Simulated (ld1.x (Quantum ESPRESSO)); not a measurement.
# Building the PAW potential for Ac (Z = 89) (PBE, fully relativistic).

ld1.x (Quantum ESPRESSO) 7.5 input, shortened:

```
&input
   title='Ac', zed=89., rel=2, dft='PBE', iswitch=3,
   config='[Rn] 5f-2 6d1 7s2 7p0', rel_dist='average'
 /
 &inputp
   pseudotype=3, lpaw=.true., tm=.true., lloc=-1, rcloc=2.35,
   nlcc=.true., new_core_ps=.true.,
   which_augfun='BESSEL', rmatch_augfun=1.75
 /
8
6S  1  0   2.00   0.00  2.10  2.75  0.0
7S  2  0   2.00   0.00  2.10  2.75  0.0
6P  2  1   6.00   0.00  2.55  2.85  0.0
7P  3  1   0.00   0.00  2.55  2.85  0.0
6D  3  2   1.00   0.00  2.05  2.70  0.0
6D  3  2   0.00   3.10  2.05  2.70  0.0
5F  4  3  -2.00   0.15  1.90  2.45  0.0
5F  4  3  -2.00   1.70  1.90  2.45  0.0
 &test
   configts(1)='6s2 6p6 6d1 7s2 7p0'
 /
```

Open shells are filled in proportion to 2j + 1 (rel_dist='average').

Question: Does the generator finish with these settings?

Answer: No. ld1.x (Quantum ESPRESSO) 7.5 stopped with "new_paw_hamiltonian: negative rho": the spherical valence density built from the smooth waves and the augmentation charge turned negative at some radius.

Cost: the run behind this lasted 0.71 s of wall time on one thread (processor not recorded).
